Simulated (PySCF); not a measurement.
Can point charges reproduce the dipole moment of `FC(F)(F)C1=CSN=N1`?

Coordinates (GFN2-xTB, Å) and charges (e) from the PBE0/pcSseg-1 density (PySCF):

| atom | x | y | z | Mulliken | IAO | Hirshfeld | ESP-fitted |
| --- | --- | --- | --- | --- | --- | --- | --- |
| F1 | -1.954 | -0.941 | -0.809 | -0.2569 | -0.2677 | -0.0901 | -0.0867 |
| C2 | -1.389 | -0.113 | 0.077 | +0.9453 | +0.8124 | +0.2602 | +0.1109 |
| F3 | -1.877 | -0.435 | 1.280 | -0.2570 | -0.2678 | -0.0902 | -0.0888 |
| F4 | -1.841 | 1.121 | -0.205 | -0.2709 | -0.2839 | -0.0892 | -0.1138 |
| C5 | 0.106 | -0.165 | 0.034 | -0.0090 | -0.0034 | -0.0128 | +0.4633 |
| C6 | 0.952 | 0.884 | -0.251 | -0.3055 | -0.3198 | -0.0671 | -0.3017 |
| S7 | 2.543 | 0.292 | -0.169 | +0.4649 | +0.5203 | +0.2142 | +0.2548 |
| N8 | 2.005 | -1.225 | 0.218 | -0.2544 | -0.2850 | -0.1067 | -0.1719 |
| N9 | 0.759 | -1.313 | 0.287 | -0.2004 | -0.1108 | -0.0902 | -0.2746 |
| H10 | 0.707 | 1.899 | -0.485 | +0.1439 | +0.2058 | +0.0721 | +0.2084 |

**Question.** Compute μ = Σ q r for each scheme (1 e·Å = 4.803 D) and compare with the dipole of the full density.

**Answer.** The full density gives (1.79, 3.32, -0.87) D, 3.87 D in size; dipole vectors point from the negative to the positive end.

```json
{"scheme": "Mulliken", "μx": "2.40", "μy": "3.16", "μz": "-0.86", "size (D)": "4.06", "share of the full size (%)": "105", "angle to the full dipole (°)": "9"}
{"scheme": "IAO", "μx": "4.46", "μy": "3.43", "μz": "-1.00", "size (D)": "5.71", "share of the full size (%)": "148", "angle to the full dipole (°)": "24"}
{"scheme": "Hirshfeld", "μx": "1.90", "μy": "1.85", "μz": "-0.52", "size (D)": "2.71", "share of the full size (%)": "70", "angle to the full dipole (°)": "17"}
{"scheme": "ESP-fitted", "μx": "1.90", "μy": "3.26", "μz": "-0.87", "size (D)": "3.87", "share of the full size (%)": "100", "angle to the full dipole (°)": "2"}
```

**Question.** Which set comes closest?

**Answer.** Length of the difference vector: ESP-fitted 0.12 D, Mulliken 0.63 D, Hirshfeld 1.51 D, IAO 2.67 D. Closest: ESP-fitted. The schemes that divide the density aren't constrained to reproduce the dipole.

**Question.** What is left for the Hirshfeld atoms' own dipoles?

**Answer.** The Hirshfeld atoms' densities add up to the full density, so μ = Σ q r + Σ (atomic dipoles). The atomic dipoles sum to (1.79, 3.32, -0.87) − (1.90, 1.85, -0.52) = (-0.11, 1.47, -0.35) D, 1.51 D in size.

**Question.** With the origin at the mean of the coordinates, (0.001, 0.000, -0.002) Å, which are the largest single terms, by size, of the IAO dipole along the direction of the full one?

**Answer.** S7 +3.66, C2 -2.96, H10 +2.04, F1 +1.97, F3 +1.97 D; all 10 atoms together +5.23 D. The single terms depend on the origin, their sum doesn't.

**Question.** Give the size of the full dipole in other units.

**Answer.** 3.87 D = 1.522 au = 0.805 e·Å = 12.90 × 10⁻³⁰ C·m.

Geometry: GFN2-xTB; no solvent, vibrations or thermal averaging.

The values belong to the conformer `[F:1][C:2]([F:3])([F:4])[c:5]1[cH:6][s:7][n:8][n:9]1`: F1–C2–C5–C6 120°.

The PBE0/pcSseg-1 NMR shielding run behind this (10 atoms in its input) took 23 s (wall time) on one thread (processor not recorded).
